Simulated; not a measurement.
Results of a calculation; reference values are marked as such.
Fl I, 114 electrons, occupied as [Rn] 5f14 6d10 7s1 7p2 6f1 (a chosen configuration; the ground configuration is not known). Level of theory: scalar-relativistic Kohn-Sham, PBE, spin-polarised, spherical densities, point nucleus; open shells are filled with parallel spins first (spin-orbit coupling, left out, can overturn this in heavy ions) (a radial shooting solver on a logarithmic mesh with Libxc functionals).

Radial electron density D(r) = 4 pi r^2 rho(r):

r (bohr)   D(r) (e/bohr)  spin D(r)
0.0005292          44.80    0.00255
0.0006361          53.51    0.00302
0.0007646          63.57    0.00353
0.000919           75.04    0.00410
0.001105           87.91    0.00470
0.001328           102.0    0.00531
0.001609           117.8    0.00591
0.001934           133.4    0.00641
0.002325           148.7    0.00675
0.002794           162.6    0.00686
0.003359           174.0    0.00668
0.004037           181.5    0.00615
0.004853           183.9    0.00532
0.005833           180.8    0.00434
0.007011           172.7    0.00356
0.008428           162.1    0.00353
0.01013            152.8    0.00491
0.01218            150.3    0.00823
0.01475            159.5     0.0137
0.01774            180.8     0.0195
0.02132            209.2     0.0232
0.02562            233.3     0.0213
0.0308             240.8     0.0124
0.03702            226.8  -0.000253
0.0445             202.3   -0.00704
0.05349            189.6    0.00140
0.0643             203.5     0.0222
0.07729            231.3     0.0353
0.0929             238.8     0.0230
0.1117             209.4    0.00225
0.1342             172.1     0.0133
0.1626             167.9     0.0521
0.1955             186.5     0.0482
0.235              176.6    0.00564
0.2825             128.0     0.0289
0.3395             85.74      0.111
0.4081             77.59     0.0894
0.4906             80.25   -0.00719
0.5897             68.71     0.0689
0.7088             48.94      0.264
0.852              34.21      0.241
1.024              25.56     0.0182
1.231              18.81     0.0259
1.48               12.63      0.466
1.793              7.520       1.07
2.155              4.284       1.38
2.59               2.360       1.29
3.114              1.257      0.949
3.743             0.6164      0.550
4.499             0.2598      0.250
5.407            0.09082     0.0899
6.5              0.03068     0.0306
7.813            0.02022     0.0202
9.391            0.03207     0.0321
11.29            0.05477     0.0548
13.57            0.07968     0.0797
16.44            0.08749     0.0875
19.76            0.05268     0.0527
23.75            0.01992     0.0199
28.55           0.005038    0.00504
34.32          0.0007319   0.000732

D(r) has 6 maxima, at r = 0.00481, 0.0298, 0.0878, 0.207, 0.475, 15.7 bohr, and minima at 0.0117, 0.0535, 0.150, 0.392, 7.63 bohr, inside which lie 1.77, 10.44, 30.26, 62.87, 113.03 electrons.

The run behind this took 0.55 s (wall time) on one thread (processor not recorded).
